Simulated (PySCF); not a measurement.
BH₃N, SMILES B=[NH2+], charge +1. Atoms are numbered in the order given.

```xyz
5

B      0.0000     0.0000     0.7831
N      0.0000     0.0000    -0.5278
H      0.0000     0.0000     1.9564
H      0.0000     0.8520    -1.0887
H      0.0000    -0.8520    -1.0887
```
Charge +1, spin multiplicity 1.

The structure is a stationary point at PBE0-D3(BJ)/def2-TZVP. The isomer is the one that the SMILES or the coordinates give; other isomers of the formula were not compared.

Computed with r2SCAN/def2-TZVPD (PySCF).

ESP charges are fitted to the potential on shells at 1.4 to 2.0 van der Waals radii. Atomic charges (e):

```json
[
 {"atom": "B1", "ESP fit": "0.81", "meta-Löwdin": "0.53", "IAO": "___"},
 {"atom": "N2", "ESP fit": "-0.93", "meta-Löwdin": "-0.37", "IAO": "___"},
 {"atom": "H3", "ESP fit": "0.06", "meta-Löwdin": "0.14", "IAO": "___"},
 {"atom": "H4", "ESP fit": "0.53", "meta-Löwdin": "0.35", "IAO": "___"},
 {"atom": "H5", "ESP fit": "0.53", "meta-Löwdin": "0.35", "IAO": "___"}
]
```

Fill in the missing entries. (An estimate is asked for; the answer gives what the named calculation found.)


- B1, IAO: 0.60
- N2, IAO: -0.51
- H3, IAO: 0.14
- H4, IAO: 0.39
- H5, IAO: 0.39
